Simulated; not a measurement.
Cf61+, 37 electrons, occupied as [Kr] 4d1. Calculated with a radial shooting solver on a logarithmic mesh with Libxc functionals: scalar-relativistic Kohn-Sham, LDA (Slater exchange, VWN5 correlation), spin-polarised, spherical densities, finite nucleus; open shells are filled with parallel spins first (spin-orbit coupling, left out, can overturn this in heavy ions); Fermi nuclear charge, rms radius 5.84 fm (estimated from 0.836 A^(1/3) + 0.57 fm).

Unscreened Slater integrals over Kohn-Sham orbitals (eV). They are taken over the spin-up orbitals.

F0(4d,4d): 88.109
F2(4d,4d): 44.626
F4(4d,4d): 30.468
F0(4d,4p): 87.463
F2(4d,4p): 44.417
G1(4d,4p): 54.818
G3(4d,4p): 35.272
F0(4d,4s): 89.790
G2(4d,4s): 44.491
F0(4d,3d): 112.21
F2(4d,3d): 34.595
F4(4d,3d): 17.662
G0(4d,3d): 10.853
G2(4d,3d): 14.142
G4(4d,3d): 11.238
F0(4p,4p): 87.140
F2(4p,4p): 45.002
F0(4p,4s): 89.353
G1(4p,4s): 59.342
F0(4p,3d): 110.05
F2(4p,3d): 32.540
G1(4p,3d): 10.489
G3(4p,3d): 10.713
F0(4s,4s): 91.876
F0(4s,3d): 114.37
G2(4s,3d): 11.543
F0(3d,3d): 196.97
F2(3d,3d): 101.06
F4(3d,3d): 65.189

Derived for the open shells (J is the average intra-shell exchange parameter used in DFT+U). 4d: Racah B = F2/49 - 5 F4/441 = 0.5653 eV, C = 35 F4/441 = 2.418 eV, C/B = 4.28, F4/F2 = 0.683, J = (F2 + F4)/14 = 5.364 eV.

Timing: the calculation behind this took 0.22 s (wall time) on one thread (processor not recorded).
